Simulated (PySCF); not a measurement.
This PySCF input asks for the NMR shieldings of `C=CBS[C@@](C)(F)C#CC`, C7H10BFS; the geometry comes from GFN2-xTB.

```python
import basis_set_exchange as bse
import numpy as np
from pyscf import gto, dft
from pyscf.prop import nmr

atoms = """
C     3.881101    1.405119   -0.225856
C     3.058673    0.479950   -0.719694
B     1.732247    0.061920   -0.046806
S     0.781667   -1.215235   -0.816256
C    -0.664161   -1.434537    0.357361
C    -1.471590   -2.640420   -0.092535
F    -0.140241   -1.689494    1.612666
C    -1.444728   -0.219505    0.390845
C    -2.053162    0.813827    0.435924
C    -2.816174    2.037596    0.472621
H     4.809321    1.677977   -0.704734
H     3.650423    1.926732    0.689604
H     3.355587   -0.006694   -1.643911
H     1.341900    0.548002    0.941461
H    -2.303294   -2.798689    0.591521
H    -0.834898   -3.521811   -0.095351
H    -1.851817   -2.469334   -1.095340
H    -2.232523    2.852222    0.044984
H    -3.067043    2.283411    1.503768
H    -3.736436    1.919644   -0.098451
"""
names = dict.fromkeys(["C", "B", "S", "F", "H"], "pcSseg-1")
basis = {el: gto.basis.parse(bse.get_basis(n, elements=[el], fmt="nwchem")) for el, n in names.items()}
mol = gto.M(atom=atoms, basis=basis, charge=0, verbose=0)
mf = dft.RKS(mol, xc="PBE0")
mf.grids.level = 2
mf.grids.alignment = dft.numint.BLKSIZE   # the property module wants whole blocks of grid points
mf.conv_tol = 1e-9
mf.kernel()

calc = nmr.RKS(mf)   # GIAO
C = mf.mo_coeff
Co = C[:, mf.mo_occ > 0]
resp = mf.gen_response(singlet=True, hermi=2)
def vind(x):   # induced exchange potential for any number of trial vectors
    d = np.einsum("pi,xij,qj->xpq", C, 2 * x.reshape(-1, C.shape[1], Co.shape[1]), Co, optimize=True)
    return np.einsum("xpq,pi,qj->xij", resp(d - d.transpose(0, 2, 1)), C, Co, optimize=True).ravel()
mo1, _ = nmr.rhf.solve_mo1(calc, with_cphf=vind)
sigma = calc.kernel(mo1)
for i, s in enumerate(sigma):   # ppm
    print("%2d %-2s %9.2f" % (i, mol.atom_pure_symbol(i), np.trace(s) / 3))
```

Problem. Give the expected output.

Solution. 
```
 0 C      34.53
 1 C      39.25
 2 B      39.57
 3 S     215.76
 4 C      87.44
 5 C     154.34
 6 F     301.28
 7 C     100.99
 8 C      91.66
 9 C     182.15
10 H      24.96
11 H      25.16
12 H      24.74
13 H      24.23
14 H      29.60
15 H      29.65
16 H      29.94
17 H      29.65
18 H      29.57
19 H      29.66
```

These numbers come from an equivalent density-fitted implementation of the same equations, which agrees with the script to about 0.01 ppm for H and up to a few tenths of a ppm for heavy atoms, so last digits may differ.

Size and cost of the density-fitted run: 227 basis functions, 3 min wall time (2.1 min CPU) on 1 thread of an Intel Xeon, shared host; peak memory 1 GiB.
